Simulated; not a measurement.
The numbers below are computed, except where a source is named.
Species: Md25+. Configuration: [Xe] 4f14 5d8. Code: a radial shooting solver on a logarithmic mesh with Libxc functionals. Model: scalar-relativistic Kohn-Sham, LB94 model potential, spin-polarised, spherical densities, finite nucleus; open shells are filled with parallel spins first (spin-orbit coupling, left out, can overturn this in heavy ions); Fermi nuclear charge, rms radius 5.89 fm (estimated from 0.836 A^(1/3) + 0.57 fm).

Unscreened Slater integrals over Kohn-Sham orbitals (hartree). They are taken over the spin-up orbitals.

integral     value
F0(5d,5d)   1.3573
F2(5d,5d)  0.72189
F4(5d,5d)  0.49895
F0(5d,5p)   1.4173
F2(5d,5p)  0.74977
G1(5d,5p)  0.94395
G3(5d,5p)  0.60133
F0(5d,5s)   1.4785
G2(5d,5s)  0.67047
F0(5p,5p)   1.4897
F2(5p,5p)  0.80211
F0(5p,5s)   1.5652
G1(5p,5s)   1.0213
F0(5s,5s)   1.6605

Derived for the open shells (J is the average intra-shell exchange parameter used in DFT+U). 5d: Racah B = F2/49 - 5 F4/441 = 0.009075 hartree, C = 35 F4/441 = 0.03960 hartree, C/B = 4.36, F4/F2 = 0.691, J = (F2 + F4)/14 = 0.08720 hartree.

Cost: the calculation behind this took 0.29 s (wall time) on one thread (processor not recorded).
